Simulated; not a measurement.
Results of a calculation; reference values are marked as such.
Polarisability of the protactinium ion Pa+, [Rn] 5f2 7s2, at imaginary frequency. Level of theory: scalar-relativistic Kohn-Sham, LDA (Slater exchange, Perdew-Wang correlation), spin-polarised, spherical densities, finite nucleus; open shells are filled with parallel spins first (spin-orbit coupling, left out, can overturn this in heavy ions); Fermi nuclear charge, rms radius 5.6995 fm (a radial shooting solver on a logarithmic mesh with Libxc functionals). Response by self-consistent Sternheimer equations with the Hartree and adiabatic LDA kernel, the relativistic mass of each level held fixed and spin-orbit coupling left out.

| w (hartree) | alpha1(iw) (bohr^3) |
|---|---|
| 0.00266 | 82.65 |
| 0.0143 | 82.17 |
| 0.0360 | 79.64 |
| 0.0697 | 72.64 |
| 0.118 | 59.84 |
| 0.186 | 43.88 |
| 0.280 | 29.61 |
| 0.413 | 19.41 |
| 0.605 | 12.73 |
| 0.892 | 8.232 |
| 1.35 | 5.034 |
| 2.12 | 2.789 |
| 3.59 | 1.338 |
| 6.94 | 0.4944 |
| 17.5 | 0.1115 |

Static values: alpha1 = 82.67 bohr^3 (12.25 angstrom^3; uncoupled 172.7). C6 = 1097, triple-dipole C9 = 63120 atomic units. One-pole (London) frequency 4 C6 / (3 alpha1^2) = 0.214 hartree, against 0.362 for minus the highest occupied eigenvalue.

The calculation behind this needed 3.8 s on one thread (processor not recorded).
